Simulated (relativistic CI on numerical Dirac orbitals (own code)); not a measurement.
Forbidden transitions in Lv⁷⁹⁺

These numbers are calculated, not measured: Dirac-Coulomb-Breit CI, separate exchange-only KLI orbitals for each configuration, model QED (radiative potential, 1s self-energy scaled to tabulated hydrogen-like ionisation energies up to Z = 110 and extrapolated), unscaled Slater integrals (own radial code, finite nucleus).

Configurations in the expansion (outside the closed core [Ar] 3d10): 4s2.4p6.4d, 4s2.4p6.4f, 4s2.4p5.4d2, 4s2.4p5.4d.4f, 4s.4p6.4d2, 4s.4p6.4d.4f, 4s2.4p6.5s, 4s2.4p6.5p, 4p6.4d3, 4p5.4d4, 4p5.4d3.4f, 4s.4p6.4f2, 4s.4p5.4f3, 4p6.4f3. Double excitations out of closed p, d and f shells are left out; levels of such configurations are missing from the list, as are those of other unlisted configurations, and high levels can miss mixing partners.

```tsv
λ vac (Å)	Lower	Upper	Type	A (s⁻¹)	E lower (10³ cm⁻¹)	E upper (10³ cm⁻¹)
7.1926	4s2.4p6.4d 2D_3/2 [1]	4s2.4p6.5s 2S_1/2 [120]	E2	4.18e+10	0.0	13903.2
8.1092	4s2.4p6.4d 2D_5/2 [2]	4s2.4p6.5s 2S_1/2 [120]	E2	4.38e+10	1571.6	13903.2
10.709	4s2.4p5.4d2 4G°_11/2 [25]	4s2.4p5.4d2 2G°_9/2 [125]	E2	1.24e+09	5686.6	15024.8
10.709	4s2.4p5.4d2 4G°_11/2 [25]	4s2.4p5.4d2 2G°_9/2 [125]	M1	6.74e+09	5686.6	15024.8
10.772	4s2.4p5.4d2 4G°_11/2 [25]	4s2.4p5.4d2 4D°_7/2 [124]	E2	3.72e+09	5686.6	14969.7
10.774	4s2.4p5.4d2 2H°_11/2 [13]	4s2.4p5.4d2 2H°_9/2 [115]	E2	1.22e+09	4192.0	13473.5
10.774	4s2.4p5.4d2 2H°_11/2 [13]	4s2.4p5.4d2 2H°_9/2 [115]	M1	6.68e+09	4192.0	13473.5
10.789	4s2.4p5.4d2 2F°_7/2 [28]	4s2.4p5.4d2 2F°_5/2 [127]	M1	7.15e+09	5797.4	15066.2
10.795	4s2.4p5.4d2 4F°_9/2 [27]	4s2.4p5.4d2 2G°_9/2 [125]	E2	1.82e+09	5761.1	15024.8
10.795	4s2.4p5.4d2 4F°_9/2 [27]	4s2.4p5.4d2 2G°_9/2 [125]	M1	3.30e+09	5761.1	15024.8
10.798	4s2.4p5.4d2 4G°_9/2 [9]	4s2.4p5.4d2 4G°_7/2 [111]	M1	5.44e+09	4123.0	13384.4
10.825	4s2.4p5.4d2 2F°_7/2 [28]	4s2.4p5.4d2 2P°_3/2 [126]	E2	4.23e+09	5797.4	15034.9
10.859	4s2.4p5.4d2 4F°_9/2 [27]	4s2.4p5.4d2 4D°_7/2 [124]	E2	1.95e+09	5761.1	14969.7
10.859	4s2.4p5.4d2 4F°_9/2 [27]	4s2.4p5.4d2 4D°_7/2 [124]	M1	2.82e+09	5761.1	14969.7
10.876	4s2.4p5.4d2 2G°_7/2 [16]	4s2.4p5.4d2 2H°_9/2 [115]	E2	1.16e+09	4278.7	13473.5
10.919	4s2.4p5.4d2 2G°_9/2 [19]	4s2.4p5.4d2 2H°_9/2 [115]	E2	1.67e+09	4314.8	13473.5
10.919	4s2.4p5.4d2 2G°_9/2 [19]	4s2.4p5.4d2 2H°_9/2 [115]	M1	3.16e+09	4314.8	13473.5
11.065	4s2.4p5.4d2 2F°_7/2 [31]	4s2.4p5.4d2 2G°_9/2 [125]	E2	1.65e+09	5987.4	15024.8
11.133	4s2.4p5.4d2 2F°_7/2 [31]	4s2.4p5.4d2 4D°_7/2 [124]	M1	3.83e+09	5987.4	14969.7
11.352	4s2.4p5.4d2 2D°_5/2 [33]	4s2.4p5.4d2 4D°_7/2 [124]	M1	2.84e+09	6160.8	14969.7
```

Terms are leading LS components. Brackets give the number of a level in order of energy, since labels repeat. The list gives strong lines, with weight on those to low levels, among the lowest 200 of 2140 levels, so that lines to higher ones, which can be the strongest, are missing. Levels whose partners in the same complex of configurations lie outside the list can be far off, and so can their lines. Rates are taken at the computed energies, electric ones in the length gauge.

At this charge energies of transitions that change n are usually good to better than 1 %, and those within a shell (Δn = 0) to a few per cent.

LS names give the leading component of a level, which can be under half, so a name can repeat, a term be missing and a line seem to break the LS rules.

Time and hardware: the calculation behind this took 1.2 s of wall time on one thread of Intel Xeon 6975P-C (Granite Rapids). The host was shared with other jobs.
